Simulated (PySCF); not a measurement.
Geometry:
```tsv
atom	x (Å)	y (Å)	z (Å)
Ga1	0.778	-0.012	0.553
C2	0.375	-0.042	2.467
H3	-0.708	0.048	2.638
H4	0.880	0.784	2.990
H5	0.719	-0.985	2.918
C6	2.453	0.004	-0.458
H7	2.254	-0.102	-1.534
H8	3.114	-0.819	-0.145
H9	2.995	0.949	-0.298
O10	-0.624	1.094	-0.442
C11	-1.155	0.014	-0.837
C12	-2.383	0.027	-1.686
O13	-0.629	-1.078	-0.468
H14	-2.427	0.946	-2.283
H15	-3.262	0.004	-1.024
H16	-2.415	-0.864	-2.325
```

Geometry: PBE0-D3(BJ)/def2-SVP; GIAO shifts from PySCF 2.14, gas phase, non-relativistic, averaged over equivalent atoms.

At PBE0/pcSseg-1 (pcSseg-2 on Ga) (210 basis functions, 110 s wall time on 1 thread of an Intel Xeon, shared host):
| atoms | δ (ppm) |
| --- | --- |
| Ga1 | 455.3 |
| C11 | 194.2 |
| C12 | 21.5 |
| C2/C6 | -7.0 |
| H14/H15/H16 | 2.14 |
| H3/H4/H5/H7/H8/H9 | -0.01 |
| O10/O13 | 337.0 |

References, each an isolated molecule treated in the same way: $^{71}$Ga (1817.03 ppm) vs [Ga(H2O)6]3+; $^{13}$C (184.41 ppm), $^{1}$H (31.27 ppm) against TMS; $^{17}$O (334.56 ppm) vs H2O.

Predict the values at B3LYP/pcSseg-1 (pcSseg-2 on Ga) on the same geometry.

## Answers


```tsv
atoms	δ at B3LYP/pcSseg-1 (pcSseg-2 on Ga)	change
Ga1	468.7	+13.4
C11	195.4	+1.2
C12	21.6	+0.1
C2/C6	-6.4	+0.6
H14/H15/H16	2.13	-0.01
H3/H4/H5/H7/H8/H9	0.01	+0.02
O10/O13	342.3	+5.3
```

Shifts are taken against calculated references (same method and geometry level): $^{71}$Ga (σ = 1798.95 ppm) against [Ga(H2O)6]3+; $^{13}$C (σ = 179.24 ppm), $^{1}$H (σ = 31.38 ppm) vs TMS; H2O for $^{17}$O (σ = 334.04 ppm).

The largest change is at Ga1 (Ga bonded to 2 C, 2 O). Cost: 210 basis functions, 72 s wall time on 1 thread of an Intel Xeon, shared host. The order of the carbon signals is the same at both levels.

Relativistic effects, spin–orbit coupling among them, are left out; they matter for Ga and for the light atoms bonded to it. Unscaled 17O shifts of doubly bonded oxygen tend to come out too high, by tens of ppm or more. Experimental scales use liquid or dissolved standards, which lie at an offset from isolated H2O (liquid H2O: subtract about 36 ppm).
